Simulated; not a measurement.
Species: Es V. Configuration: [Hg] 5f9 6p5.5 7s0.5 (fractional occupations, a model configuration). Method: Dirac Kohn-Sham, revPBE, spin-unpolarised, spherical densities, point nucleus; open shells fill j = l - 1/2 first; computed with a radial shooting solver on a logarithmic mesh with Libxc functionals.

Radial electron density D(r) = 4 pi r^2 rho(r):

```
   r/bohr * D(r) (the largest magnitude, 195, reaches the edge; | marks zero)
0.0008085 |       *
0.0009412 |        *
 0.001105 |          *
 0.001286 |            *
 0.001497 |               *
 0.001743 |                  *
 0.002045 |                     *
 0.002381 |                        *
 0.002772 |                            *
 0.003253 |                               *
 0.003786 |                                   *
 0.004408 |                                      *
 0.005173 |                                         *
 0.006022 |                                           *
 0.007011 |                                            *
 0.008162 |                                            *
 0.009578 |                                           *
  0.01115 |                                         *
  0.01298 |                                        *
  0.01523 |                                      *
  0.01773 |                                       *
  0.02064 |                                         *
  0.02423 |                                            *
   0.0282 |                                                 *
  0.03283 |                                                     *
  0.03822 |                                                      *
  0.04485 |                                                    *
  0.05222 |                                                *
  0.06079 |                                            *
  0.07134 |                                            *
  0.08305 |                                                *
  0.09668 |                                                    *
   0.1135 |                                                     *
   0.1321 |                                               *
   0.1538 |                                       *
    0.179 |                                  *
   0.2101 |                                    *
   0.2446 |                                       *
   0.2847 |                                      *
   0.3341 |                              *
   0.3889 |                     *
   0.4528 |               *
   0.5314 |             *
   0.6186 |             *
   0.7201 |           *
   0.8383 |         *
   0.9838 |      *
    1.145 |    *
    1.333 |   *
    1.565 |  *
    1.822 | *
    2.121 |*
    2.488 *
    2.897 *
    3.373 *
    3.926 *
    4.607 *
    5.364 *
    6.244 *
```

D(r) has 4 maxima, at r = 0.00759, 0.0376, 0.106, 0.259 bohr, and minima at 0.0162, 0.0664, 0.186 bohr, inside which lie 2.12, 10.80, 30.26 electrons.

Run time: the calculation behind this took 0.3 s of wall time on one thread (processor not recorded).
